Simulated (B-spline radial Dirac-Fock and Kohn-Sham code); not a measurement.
The computed values come from a radial B-spline solver: independent-particle rates on relativistic LDA orbitals of the hole state (multipoles up to L = 3, Coulomb Auger matrix elements, transition energies from Dirac-Fock). Free neutral atoms.

Problem. Order these holes by natural width, smallest first.
A. Br K (1s)
B. Og K (1s)
C. Tb M4 (3d3/2)
D. Rg L2 (2p1/2)
E. Tc L2 (2p1/2)

Solution. C (1.57 eV), E (1.92 eV), A (2.44 eV), D (18.1 eV), B (241 eV).
